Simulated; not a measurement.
**Nudged elastic band run: C3H12BN**

Input file:

```yaml
crystal:
  periodic: [false, false, false]
  atoms:
    - { symbol: B, position_ang: [-1.604649, 0.015386, 0.270214] }
    - { symbol: "N", position_ang: [-0.780908, 0.654588, -0.648305] }
    - { symbol: C, position_ang: [-0.436341, 0.086408, -1.946306] }
    - { symbol: C, position_ang: [-0.189566, 1.96714, -0.416238] }
    - { symbol: H, position_ang: [-2.055053, -1.051124, 0.005846] }
    - { symbol: H, position_ang: [-1.84549, 0.545686, 1.305109] }
    - { symbol: H, position_ang: [1.098937, -1.128952, 1.181317] }
    - { symbol: C, position_ang: [1.611334, -1.792564, 1.870816] }
    - { symbol: H, position_ang: [-0.897955, -0.886238, -2.054663] }
    - { symbol: H, position_ang: [-0.7819, 0.730563, -2.754487] }
    - { symbol: H, position_ang: [0.642879, -0.024853, -2.045322] }
    - { symbol: H, position_ang: [0.897493, 1.915727, -0.466745] }
    - { symbol: H, position_ang: [-0.526058, 2.681224, -1.167481] }
    - { symbol: H, position_ang: [-0.47583, 2.330155, 0.562095] }
    - { symbol: H, position_ang: [0.896654, -2.188211, 2.585522] }
    - { symbol: H, position_ang: [2.062279, -2.611515, 1.320276] }
    - { symbol: H, position_ang: [2.384275, -1.243318, 2.39845] }
basis:
  gaussian: { orbitals: "6-31G" }
hamiltonian:
  xc: { name: BHLYP }
neb:
  order_check: false
  images: 7
  f_tol: 0.03
  max_iterations: 60
  final_atoms:
    - { symbol: B, position_ang: [-0.50938674, -0.35668637, 0.96318887] }
    - { symbol: "N", position_ang: [0.24925185, 0.54474468, -0.23319016] }
    - { symbol: C, position_ang: [0.34887489, -0.19913412, -1.50981924] }
    - { symbol: C, position_ang: [-0.43797609, 1.84415206, -0.40910687] }
    - { symbol: H, position_ang: [-1.60305386, -0.58023275, 0.4931851] }
    - { symbol: H, position_ang: [-0.56780963, 0.41713164, 1.89298969] }
    - { symbol: H, position_ang: [1.18137009, 0.70862365, 0.12685167] }
    - { symbol: C, position_ang: [0.36968727, -1.66494582, 1.28274139] }
    - { symbol: H, position_ang: [0.91365566, -1.1067084, -1.35076547] }
    - { symbol: H, position_ang: [-0.65336578, -0.46311806, -1.82326979] }
    - { symbol: H, position_ang: [0.82759446, 0.40456819, -2.27613717] }
    - { symbol: H, position_ang: [0.04794035, 2.44305539, -1.17465406] }
    - { symbol: H, position_ang: [-1.46354715, 1.64628609, -0.69369189] }
    - { symbol: H, position_ang: [-0.4379974, 2.36976445, 0.53562936] }
    - { symbol: H, position_ang: [-0.07136808, -2.1744719, 2.14030041] }
    - { symbol: H, position_ang: [0.40284253, -2.39823105, 0.47341456] }
    - { symbol: H, position_ang: [1.40338863, -1.43469567, 1.56243158] }
  initial_path:
    images:
      - { positions_ang: [[-1.604649, 0.015386, 0.270214], [-0.780908, 0.654588, -0.648305], [-0.436341, 0.086408, -1.946306], [-0.189566, 1.96714, -0.416238], [-2.055053, -1.051124, 0.005846], [-1.84549, 0.545686, 1.305109], [1.098937, -1.128952, 1.181317], [1.611334, -1.792564, 1.870816], [-0.897955, -0.886238, -2.054663], [-0.7819, 0.730563, -2.754487], [0.642879, -0.024853, -2.045322], [0.897493, 1.915727, -0.466745], [-0.526058, 2.681224, -1.167481], [-0.47583, 2.330155, 0.562095], [0.896654, -2.188211, 2.585522], [2.062279, -2.611515, 1.320276], [2.384275, -1.243318, 2.39845]] }
      - { positions_ang: [[-1.40952963, -0.12266434, 0.40749033], [-0.57275767, 0.58820194, -0.60076294], [-0.36658261, 0.05053973, -1.91211381], [-0.12672452, 1.92991108, -0.38722002], [-1.92151718, -1.12159658, 0.08306367], [-1.70011863, 0.46263372, 1.38029482], [0.97033828, -0.95571536, 0.99990587], [1.38158902, -1.68480046, 1.77818578], [-0.69826021, -0.95049977, -2.00309217], [-0.87082727, 0.61033856, -2.61627992], [0.6362564, 0.0706713, -2.15145579], [0.8782824, 2.00367099, -0.58842064], [-0.62187568, 2.57821399, -1.01281456], [-0.28168564, 2.26531913, 0.60434751], [0.71445355, -2.1184335, 2.50892725], [1.8415681, -2.4853747, 1.20914824], [2.14749228, -1.12031372, 2.30089439]] }
      - { positions_ang: [[-1.21441027, -0.26071469, 0.54476666], [-0.36460734, 0.52181588, -0.55322088], [-0.29682422, 0.01467145, -1.87792163], [-0.06388303, 1.89268217, -0.35820204], [-1.78798136, -1.19206917, 0.16028135], [-1.55474726, 0.37958144, 1.45548064], [0.84173957, -0.78247871, 0.81849473], [1.15184405, -1.57703692, 1.68555555], [-0.49856542, -1.01476154, -1.95152133], [-0.95975453, 0.49011412, -2.47807285], [0.6296338, 0.16619559, -2.25758959], [0.85907179, 2.09161497, -0.71009627], [-0.71769336, 2.47520399, -0.85814812], [-0.08754128, 2.20048327, 0.64660003], [0.53225309, -2.04865599, 2.4323325], [1.6208572, -2.35923441, 1.09802048], [1.91070957, -0.99730945, 2.20333877]] }
      - { positions_ang: [[-1.0192909, -0.39876503, 0.68204298], [-0.15645701, 0.45542981, -0.50567881], [-0.22706582, -0.02119682, -1.84372944], [-0.00104155, 1.85545325, -0.32918405], [-1.65444554, -1.26254175, 0.23749902], [-1.40937589, 0.29652916, 1.53066645], [0.71314085, -0.60924207, 0.6370836], [0.92209907, -1.46927337, 1.59292533], [-0.29887063, -1.07902331, -1.8999505], [-1.0486818, 0.36988968, -2.33986577], [0.62301121, 0.26171989, -2.36372338], [0.83986119, 2.17955896, -0.83177191], [-0.81351105, 2.37219398, -0.70348169], [0.10660308, 2.1356474, 0.68885254], [0.35005264, -1.97887849, 2.35573774], [1.40014629, -2.23309411, 0.98689272], [1.67392685, -0.87430517, 2.10578316]] }
      - { positions_ang: [[-0.82417154, -0.53681537, 0.81931931], [0.05169332, 0.38904375, -0.45813675], [-0.15730743, -0.05706509, -1.80953725], [0.06179994, 1.81822433, -0.30016607], [-1.52090971, -1.33301433, 0.3147167], [-1.26400452, 0.21347688, 1.60585227], [0.58454213, -0.43600543, 0.45567247], [0.69235409, -1.36150983, 1.50029511], [-0.09917583, -1.14328509, -1.84837967], [-1.13760906, 0.24966524, -2.20165869], [0.61638861, 0.35724418, -2.46985718], [0.82065058, 2.26750295, -0.95344755], [-0.90932873, 2.26918398, -0.54881525], [0.30074744, 2.07081153, 0.73110505], [0.16785218, -1.90910098, 2.27914299], [1.17943539, -2.10695381, 0.87576496], [1.43714414, -0.7513009, 2.00822754]] }
      - { positions_ang: [[-0.74547534, -0.49178312, 0.8552867], [0.10108296, 0.42796898, -0.4019001], [-0.03076185, -0.09258235, -1.73460775], [-0.06314407, 1.82470627, -0.32740127], [-1.54144575, -1.14481894, 0.3593338], [-1.08995579, 0.26439057, 1.67763663], [0.73374912, -0.14984816, 0.37346727], [0.61168739, -1.43736883, 1.44590668], [0.15403204, -1.13414091, -1.72397612], [-1.01654824, 0.07146941, -2.10706146], [0.66919007, 0.36907519, -2.42142718], [0.62747303, 2.31139106, -1.00874917], [-1.04788333, 2.11345951, -0.58503441], [0.11606123, 2.14554976, 0.68223613], [0.10804712, -1.97544371, 2.24443235], [0.98528718, -2.17977312, 0.77517736], [1.42870526, -0.92214959, 1.89677855]] }
      - { positions_ang: [[-0.66677914, -0.44675087, 0.89125409], [0.15047259, 0.46689422, -0.34566345], [0.09578373, -0.1280996, -1.65967825], [-0.18808808, 1.8311882, -0.35463647], [-1.56198179, -0.95662354, 0.4039509], [-0.91590707, 0.31530426, 1.74942098], [0.88295611, 0.13630911, 0.29126207], [0.53102068, -1.51322783, 1.39151825], [0.40723991, -1.12499674, -1.59957257], [-0.89548742, -0.10672641, -2.01246424], [0.72199153, 0.38090619, -2.37299718], [0.43429547, 2.35527917, -1.0640508], [-1.18643794, 1.95773503, -0.62125357], [-0.06862498, 2.22028799, 0.63336721], [0.04824205, -2.04178644, 2.2097217], [0.79113896, -2.25259243, 0.67458976], [1.42026638, -1.09299828, 1.78532956]] }
      - { positions_ang: [[-0.58808294, -0.40171862, 0.92722148], [0.19986222, 0.50581945, -0.28942681], [0.22232931, -0.16361686, -1.58474874], [-0.31303209, 1.83767013, -0.38187167], [-1.58251782, -0.76842815, 0.448568], [-0.74185835, 0.36621795, 1.82120533], [1.0321631, 0.42246638, 0.20905687], [0.45035397, -1.58908682, 1.33712982], [0.66044779, -1.11585257, -1.47516902], [-0.7744266, -0.28492224, -1.91786701], [0.774793, 0.39273719, -2.32456717], [0.24111791, 2.39916728, -1.11935243], [-1.32499255, 1.80201056, -0.65747273], [-0.25331119, 2.29502622, 0.58449828], [-0.01156301, -2.10812917, 2.17501106], [0.59699074, -2.32541174, 0.57400216], [1.41182751, -1.26384698, 1.67388057]] }
      - { positions_ang: [[-0.50938674, -0.35668637, 0.96318887], [0.24925185, 0.54474468, -0.23319016], [0.34887489, -0.19913412, -1.50981924], [-0.43797609, 1.84415206, -0.40910687], [-1.60305386, -0.58023275, 0.4931851], [-0.56780963, 0.41713164, 1.89298969], [1.18137009, 0.70862365, 0.12685167], [0.36968727, -1.66494582, 1.28274139], [0.91365566, -1.1067084, -1.35076547], [-0.65336578, -0.46311806, -1.82326979], [0.82759446, 0.40456819, -2.27613717], [0.04794035, 2.44305539, -1.17465406], [-1.46354715, 1.64628609, -0.69369189], [-0.4379974, 2.36976445, 0.53562936], [-0.07136808, -2.1744719, 2.14030041], [0.40284253, -2.39823105, 0.47341456], [1.40338863, -1.43469567, 1.56243158]] }
```

Run as:

```bash
$ dft run input.yaml --threads 1 --pin off --max-ram 2048MiB --backend cpu --events-out ev --progress --plain --runs-dir out
```

Output, in part (warnings, iteration lines, the closing report on the highest movable image, with atoms numbered from 0):

```
NEB end point (image 0): max|allowed force component| = 2.415e-2 eV/Å (the criterion of neb.relax_end_points is 1.000e-2)
NEB end point (image 8): max|allowed force component| = 2.040e-2 eV/Å (the criterion of neb.relax_end_points is 1.000e-2)
NEB iter   1: max|band force component| = 5.046e0 eV/Å  barrier→ = 3.3722 eV  barrier← = 2.8511 eV  Δτ_max = 0.2000 Å  (210 SCF iters)
NEB iter   2: max|band force component| = 2.636e0 eV/Å  barrier→ = 2.9089 eV  barrier← = 2.3877 eV  Δτ_max = 0.2000 Å  (186 SCF iters)
NEB iter   3: max|band force component| = 5.652e0 eV/Å  barrier→ = 2.7714 eV  barrier← = 2.2503 eV  Δτ_max = 0.1001 Å  (181 SCF iters)
NEB iter   4: max|band force component| = 1.146e0 eV/Å  barrier→ = 2.6497 eV  barrier← = 2.1286 eV  Δτ_max = 0.1988 Å  (172 SCF iters)
NEB iter   5: max|band force component| = 9.302e-1 eV/Å  barrier→ = 2.0826 eV  barrier← = 1.5615 eV  Δτ_max = 0.1944 Å  (172 SCF iters)
NEB iter   6: max|band force component| = 3.443e0 eV/Å  barrier→ = 1.5610 eV  barrier← = 1.0399 eV  Δτ_max = 0.1004 Å  (161 SCF iters)
NEB iter   7: max|band force component| = 7.742e-1 eV/Å  barrier→ = 1.4352 eV  barrier← = 0.9141 eV  Δτ_max = 0.1532 Å  (156 SCF iters)
NEB iter   8: max|band force component| = 1.762e0 eV/Å  barrier→ = 1.3845 eV  barrier← = 0.8634 eV  CI = image 3  Δτ_max = 0.1999 Å  (154 SCF iters)
NEB iter   9: max|band force component| = 1.854e0 eV/Å  barrier→ = 1.9297 eV  barrier← = 1.4086 eV  CI = image 3  Δτ_max = 0.1994 Å  (166 SCF iters)
NEB iter  10: max|band force component| = 1.991e0 eV/Å  barrier→ = 2.4999 eV  barrier← = 1.9788 eV  CI = image 3  Δτ_max = 0.2000 Å  (164 SCF iters)
NEB iter  11: max|band force component| = 1.456e0 eV/Å  barrier→ = 2.5719 eV  barrier← = 2.0508 eV  CI = image 3  Δτ_max = 0.1987 Å  (170 SCF iters)
NEB iter  12: max|band force component| = 1.172e0 eV/Å  barrier→ = 2.7796 eV  barrier← = 2.2584 eV  CI = image 3  Δτ_max = 0.2000 Å  (169 SCF iters)
NEB iter  13: max|band force component| = 8.672e-1 eV/Å  barrier→ = 2.8625 eV  barrier← = 2.3414 eV  CI = image 3  Δτ_max = 0.2000 Å  (166 SCF iters)
NEB iter  14: max|band force component| = 3.158e-1 eV/Å  barrier→ = 2.7835 eV  barrier← = 2.2624 eV  CI = image 3  Δτ_max = 0.0811 Å  (163 SCF iters)
NEB iter  15: max|band force component| = 1.163e-1 eV/Å  barrier→ = 2.7797 eV  barrier← = 2.2585 eV  CI = image 3  Δτ_max = 0.0285 Å  (163 SCF iters)
NEB iter  16: max|band force component| = 5.517e-2 eV/Å  barrier→ = 2.7789 eV  barrier← = 2.2578 eV  CI = image 3  Δτ_max = 0.0210 Å  (164 SCF iters)
NEB iter  17: max|band force component| = 2.243e-2 eV/Å  barrier→ = 2.7785 eV  barrier← = 2.2574 eV  CI = image 3  Δτ_max = 0.0000 Å  (319 SCF iters)
Total energy: -5465.89395949 eV, -200.8678980954 hartree
Atom 0 at    -0.794616    -0.453855     0.693637 Å, force     0.019146     0.008865     0.008837 eV/Å
Atom 1 at    -0.031140     0.355853    -0.423376 Å, force    -0.005768     0.007856    -0.009876 eV/Å
Atom 2 at    -0.203949    -0.076697    -1.803892 Å, force     0.004054    -0.004180    -0.001257 eV/Å
Atom 3 at     0.078623     1.798848    -0.255177 Å, force    -0.000901     0.002157    -0.000070 eV/Å
Atom 4 at    -1.463225    -1.343984     0.280058 Å, force     0.008333    -0.005834     0.004150 eV/Å
Atom 5 at    -1.221335     0.215037     1.577290 Å, force    -0.005488     0.004699    -0.006647 eV/Å
Atom 6 at     0.653870    -0.451007     0.427128 Å, force    -0.014486    -0.006852     0.015833 eV/Å
Atom 7 at     0.718554    -1.319046     1.463937 Å, force    -0.004870    -0.019514     0.001395 eV/Å
Atom 8 at    -0.129828    -1.157323    -1.861533 Å, force    -0.003059     0.001296     0.001089 eV/Å
Atom 9 at    -1.178823     0.215854    -2.198791 Å, force    -0.000757     0.002122    -0.000568 eV/Å
Atom 10 at     0.566917     0.356284    -2.437360 Å, force     0.001082     0.001026    -0.004272 eV/Å
Atom 11 at     0.856464     2.199036    -0.901698 Å, force     0.000569     0.004375    -0.000024 eV/Å
Atom 12 at    -0.859356     2.305180    -0.491936 Å, force    -0.000984    -0.004598     0.002121 eV/Å
Atom 13 at     0.332911     2.028783     0.773717 Å, force     0.002146     0.004051     0.000227 eV/Å
Atom 14 at     0.018176    -1.789767     2.146828 Å, force    -0.000581     0.001563    -0.004152 eV/Å
Atom 15 at     1.230811    -2.121246     0.937401 Å, force     0.003810    -0.002155     0.002586 eV/Å
Atom 16 at     1.426048    -0.761848     2.073864 Å, force    -0.002246     0.005125    -0.009371 eV/Å
Dipole moment:     0.238475     0.146903    -0.221900 e Å
```

It converged. The profile has 2 maxima (images 3, 5) with wells between them (image 4): this band takes more than one step, which may be the mechanism or a detour left from its start path. Neighbouring images differ by up to 2.4 eV, so the band resolves the path poorly. A vibrational analysis at the climbing image gives one clearly imaginary mode, 1671i cm⁻¹: a first-order saddle point. The orbitals stay closed-shell, which can raise the energy where a bond breaks towards radicals; this wasn't checked here. Limits of this set-up: no polarisation functions.

Final band (atoms are numbered from 1 in the order of the input):

| image | path coordinate (Å) | energy (kcal/mol) | H7–C8 (Å) | B1–C8 (Å) | N2–H7 (Å) |
| --- | --- | --- | --- | --- | --- |
| 0 | 0.00 | 0.0 | 1.09 | 4.02 | 3.17 |
| 1 | 1.35 | 0.7 | 1.08 | 3.38 | 2.90 |
| 2 | 2.70 | 7.6 | 1.08 | 2.84 | 2.31 |
| 3 | 4.05 | 64.1 | 1.35 | 1.91 | 1.36 |
| 4 | 5.13 | 15.3 | 2.30 | 1.62 | 1.01 |
| 5 | 6.22 | 15.9 | 2.60 | 1.61 | 1.01 |
| 6 | 7.30 | 14.1 | 2.51 | 1.61 | 1.01 |
| 7 | 8.39 | 12.6 | 2.60 | 1.61 | 1.01 |
| 8 | 9.48 | 12.0 | 2.76 | 1.61 | 1.01 |

The run took 5.2 min on 1 thread of Intel(R) Xeon(R) 6975P-C (Granite Rapids) (shared host), peak memory 0.18 GiB.
